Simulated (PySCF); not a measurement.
Ionisation energy along the 16-electron series

Calculated with PySCF 2.14 and a two-component X2C-1e Hamiltonian (Gaussian nucleus, no Breit or QED terms), each ion in its own even-tempered basis scaled to its charge; GMP2 freezes 1s2 and drops the highest virtual spinors. Values in eV. NIST values: (m) measured, (s) semi-empirical, (t) theoretical.

```json
{"ion": "Pb⁶⁶⁺", "configuration": "[Ne] 3s2 3p4", "GHF (spin-free)": "7800.3", "GMP2 (spin-free)": "7801.8", "GHF (screened spin-orbit)": "7654.1", "GMP2 (screened spin-orbit)": "7654.7", "NIST": "7650 ± 40 (t)"}
{"ion": "Bi⁶⁷⁺", "configuration": "[Ne] 3s2 3p4", "GHF (spin-free)": "8033.6", "GMP2 (spin-free)": "8035.1", "GHF (screened spin-orbit)": "7878.2", "GMP2 (screened spin-orbit)": "7878.9", "NIST": "7870 ± 40 (t)"}
{"ion": "Po⁶⁸⁺", "configuration": "[Ne] 3s2 3p4", "GHF (spin-free)": "8270.8", "GMP2 (spin-free)": "8272.2", "GHF (screened spin-orbit)": "8105.9", "GMP2 (screened spin-orbit)": "8106.5", "NIST": "8100 ± 50 (t)"}
```

Between Z = 82 and Z = 84 the GMP2 (screened spin-orbit) value grows as Z to the power 2.38.
